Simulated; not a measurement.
Species: Cs+. Configuration: [Kr] 4d9 5s2 5p6 6p1 (not the ground configuration).

Calculated with a radial shooting solver on a logarithmic mesh with Libxc functionals: scalar-relativistic Kohn-Sham, AM05, spin-polarised, spherical densities, finite nucleus; open shells are filled with parallel spins first (spin-orbit coupling, left out, can overturn this in heavy ions); Fermi nuclear charge, rms radius 4.8041 fm.

Energy parts (Ry):
total: -15555.3372
kinetic: 16385.3387
electron-nucleus: -37579.2562
Hartree: 6009.0074
exchange-correlation: -370.4270

Orbitals (lengths in bohr, moments of r in powers of bohr; <r^-3> diverges for s and p1/2):
orbital	occ.	eigenvalue (Ry)	<r^4>	<1/r>	<r^-3>
1s up	1	-2630.016	2.251e-06	59.35	-
1s down	1	-2630.014	2.251e-06	59.35	-
2s up	1	-414.0793	0.0003786	13.63	-
2s down	1	-414.0496	0.0003786	13.63	-
2p up	3	-371.7683	0.0002747	12.99	6578
2p down	3	-371.7443	0.0002747	13.00	6579
3s up	1	-87.33962	0.01589	4.912	-
3s down	1	-87.32060	0.01588	4.913	-
3p up	3	-73.72534	0.01663	4.666	1282
3p down	3	-73.70459	0.01661	4.666	1282
3d up	5	-53.72150	0.01416	4.424	176.7
3d down	5	-53.69354	0.01415	4.424	176.7
4s up	1	-17.66207	0.4244	2.030	-
4s down	1	-17.57881	0.4249	2.030	-
4p up	3	-13.27582	0.5636	1.871	268.1
4p down	3	-13.19336	0.5651	1.870	268.0
4d up	5	-6.87179	1.010	1.611	29.64
4d down	4	-6.79301	1.019	1.610	29.58
5s up	1	-2.91581	14.11	0.7951	-
5s down	1	-2.89382	14.29	0.7914	-
5p up	3	-1.84465	27.15	0.6766	38.23
5p down	3	-1.83027	27.23	0.6738	37.78
6s up	0	-0.60670	677.9	0.2847	-
5d up	0	-0.58431	226.1	0.4225	1.988
5d down	0	-0.56604	199.7	0.4326	2.094
6p up	1	-0.42349	1443	0.2305	4.066

The highest occupied level is 6p up at -5.762 eV. The configuration is held as typed, so some empty levels lie below it. Summed over all electrons, <r^2> = 77.02 bohr^2, which gives a Langevin (diamagnetic) susceptibility term of -61 x 10^-6 cm^3/mol. The density falls to 0.001 e/bohr^3 at r = 4.74 bohr.

The calculation behind this needed 0.23 s (wall time) on one thread (processor not recorded).
